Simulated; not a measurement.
The gradient vanishes at this geometry of CH7Si2.

```xyz
10

Si     1.6264     0.1973     0.2934
C      0.0837    -0.2437    -0.6196
Si    -1.6612    -0.0954    -0.0357
H      2.5010    -0.9998     0.4455
H      2.4002     1.2253    -0.4587
H      1.3012     0.7302     1.6415
H      0.2199    -0.6413    -1.6263
H     -2.3276    -1.4285    -0.0436
H     -2.4381     0.7995    -0.9395
H     -1.7057     0.4565     1.3429
```
Charge 0, spin multiplicity 2.

Problem. Is this stationary point a minimum or a saddle point for PBE0/def2-TZVP, unrestricted? Give the evidence from the Hessian.

Solution. Minimum. Modes (cm⁻¹): 44, 64, 175, 446, 524, 566 (the lowest ones). Another start of this set ends 0.61 eV lower at this level (C[SiH][SiH3]; C1). At this point <S²> = 0.75.
